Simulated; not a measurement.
Species: Ta IV. Configuration: [Xe] 4f14 5d1 5f1 (not the ground configuration). Calculated with a radial shooting solver on a logarithmic mesh with Libxc functionals: Dirac Kohn-Sham, LDA (Slater exchange, Perdew-Zunger correlation), spin-unpolarised, spherical densities, finite nucleus; open shells fill j = l - 1/2 first; Fermi nuclear charge, rms radius 5.3507 fm.

Normalised radial functions P(r) = r R(r) (large component), r in bohr:

```
   r/bohr * 5s1/2, o 5p1/2, + 4f5/2 (the largest magnitude, 1.26, reaches the edge; | marks zero, & curves that meet)
 0.000942                             &*
 0.001287                             & *
 0.001758                             & *
 0.002402                             & *
 0.003308                             &  *
 0.004519                             +o  *
 0.006173                             +o  *
 0.008434                             + o *
  0.01152                             + o *
  0.01574                             + *o
   0.0215                             &   o
  0.02938                          *  +    o
  0.04014                        *    +     o
  0.05527                       *     |+  o
  0.07551                          *  o +
   0.1032                        o    |  *+
   0.1409                     o       |       +*
   0.1925                         o   |     *       +
    0.263                        *    |     o              +
   0.3593                *            |           o             +
   0.4909                       *     |     o                    +
   0.6707                   o         |            *         +
   0.9236       o                     |               +       *
    1.262        o                    |        +          *
    1.724                o            |   +     *
    2.355                         o   |+ *
    3.217                            o&
    4.395                             &
    6.004                             &
    8.203                             &
    11.21                             &
```

5s1/2: eigenvalue -107.39 eV, 4 radial nodes at r = 0.0223, 0.0889, 0.231, 0.543 bohr, <r> = 1.09 bohr, 90 % of the charge inside 1.57 bohr. 5p1/2: eigenvalue -79.945 eV, 3 radial nodes at r = 0.0750, 0.222, 0.556 bohr, <r> = 1.20 bohr, 90 % of the charge inside 1.74 bohr. 4f5/2: eigenvalue -60.727 eV, 0 radial nodes, <r> = 0.630 bohr, 90 % of the charge inside 1.05 bohr.

Cost: the run behind this took 0.26 s of wall time on one thread (processor not recorded).
